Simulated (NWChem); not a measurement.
Species: CH7GaO; SMILES of its parts CO.[GaH3]

```xyz
10

Ga    -0.0059    -0.8815     0.0599
H     -1.1171    -1.0506    -1.0533
H      1.4474    -1.4738    -0.1667
H     -0.4766    -0.6215     1.5581
C     -0.4009     2.2005    -0.0629
O      0.5601     1.1740    -0.3802
H     -0.6524     2.1899     1.0025
H     -1.2903     1.9711    -0.6500
H     -0.0089     3.1790    -0.3567
H      1.3844     1.3386     0.1065
```
Atoms are numbered in this order, from 1.

Computed with NWChem. Pople sets run with spherical d functions. Coordinates come from a B3LYP/6-31G* (spherical d) optimisation. Vzz is the largest principal value of the second derivative of the potential at the nucleus (NWChem prints the opposite sign); η is the asymmetry. Non-relativistic.

```tsv
level	Vzz Ga1 (a.u.)	η Ga1	Vzz O6 (a.u.)	η O6
PBE0/cc-pVTZ	[?]	0.04	-1.727	0.79
PBE0/def2-TZVP	3.081	0.04	-1.732	0.80
PBE/def2-TZVP	2.974	0.04	-1.707	0.78
PBE/6-31G*	2.281	0.05	-1.655	0.75
```

### Question
What belongs in the gaps?

### Answer

- PBE0/cc-pVTZ, Vzz Ga1 (a.u.): 2.800
